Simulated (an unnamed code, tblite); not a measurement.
Forces on CdMe(OMe) (C2H6CdO) at its PBE0-D4/def2-SVP geometry. The state is a singlet with charge 0.

In the def2 sets Cd takes a core potential; there is no spin–orbit coupling. The xTB rows come from tblite.

GFN1-xTB (tblite), largest force 0.72 eV/Å:

```xyz
10
positions Å, forces eV/Å
Cd    0.208    0.605   -0.128    0.000   -0.035   -0.005
C     1.636    1.565   -1.310    0.476    0.364   -0.402
H     1.664    1.113   -2.312    0.027    0.183    0.337
H     2.632    1.474   -0.855   -0.326    0.054   -0.193
H     1.389    2.632   -1.412    0.124   -0.359    0.012
O    -1.183   -0.162    1.046   -0.142    0.052    0.130
C    -1.501   -1.501    1.197   -0.205   -0.581    0.125
H    -1.885   -1.982    0.271    0.048    0.128    0.039
H    -2.303   -1.612    1.954    0.019    0.064   -0.011
H    -0.656   -2.131    1.550   -0.022    0.131   -0.032
```

GFN2-xTB (tblite), largest force 0.86 eV/Å:

```
Cd -0.271 -0.328 0.207
C 0.575 0.425 -0.482
H 0.044 0.212 0.358
H -0.346 0.070 -0.221
H 0.138 -0.382 0.010
O -0.160 0.095 0.153
C -0.156 -0.718 0.064
H 0.062 0.216 0.065
H 0.145 0.193 -0.118
H -0.031 0.218 -0.035
```

PBE0-D4/def2-TZVP (unnamed code), largest force 0.63 eV/Å:

```
Cd 0.028 -0.018 -0.026
C 0.209 0.149 -0.182
H -0.021 0.110 0.275
H -0.278 0.016 -0.107
H 0.052 -0.298 0.042
O 0.003 0.174 0.013
C -0.135 -0.614 0.063
H 0.113 0.179 0.201
H 0.204 0.095 -0.186
H -0.176 0.208 -0.094
```

Wall times with 10 atoms in the input: PBE0-D4/def2-TZVP single point in the unnamed code, 4.5 s on 4 threads, on Intel Xeon at 2.5 GHz. The times give a sense of scale. The hosts were shared, so the times are rough. The unnamed code was a development build.
